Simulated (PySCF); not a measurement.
C₂H₃O₃, charge -1, singlet, at a GFN2-xTB geometry (a state made from the parent by changing its charge) (in this run its highest filled SCF level lies above zero, so its values depend strongly on the basis, on diffuse functions most of all), atoms displaced at random by about 0.08 Å a coordinate. Base run: B3LYP/STO-3G, gradient in PySCF.

Input for PySCF:
```python
from pyscf import gto, scf, dft

mol = gto.Mole()
mol.atom = '''
    C    -1.71108122   -0.14092126    0.04426230
    O    -0.58565711   -0.70722054   -0.28049471
    C     0.59211171    0.09985196    0.06755502
    O     1.63633363   -0.38153694   -0.25614004
    O     0.47932548    1.06474840    0.29865652
    H    -1.54944047    0.83871313    0.21258975
    H    -2.28347672   -0.55398354    0.74172223
    H    -2.26654850   -0.25071178   -0.94207582
'''
mol.basis = 'sto-3g'
mol.charge = -1
mol.verbose = 4
mol.build()

mf = dft.RKS(mol)
mf.xc = 'b3lyp'
mf.kernel()
g = mf.nuc_grad_method()
grad = g.kernel()
```

The coordinate followed is z of atom 6.

Each row names what was changed in the base input (with any setting that the change needs).

| change | dE/dx (Eh/bohr) | net force (Eh/bohr) |
|---|---|---|
| base | -0.026762 | 0.000105 |
| finite difference step (bohr) = 0.05; conv_tol = 1e-11 | -0.026702 | - |
| conv_tol = 1e-11 | -0.026762 | 0.000105 |
| grids.level = 0; grid_response = off | -0.027037 | 0.011302 |
| finite difference step (bohr) = 1e-3; conv_tol = 1e-11 | -0.026757 | - |
| grids.level = 5; grid_response = on | -0.026762 | 0.000000 |
| density fitting = on | -0.026764 | 0.000105 |
| grids.level = 1; grid_response = on | -0.026775 | 0.000000 |
| conv_tol = 1e-4 | -0.026766 | 0.000105 |
| grids.level = 5; grid_response = off | -0.026762 | 0.000002 |
| density fitting = on; auxbasis_response = off | -0.026774 | 0.004651 |
| finite difference step (bohr) = 1e-5; conv_tol = 1e-11 | -0.026758 | - |

The net force is zero for an exact gradient.
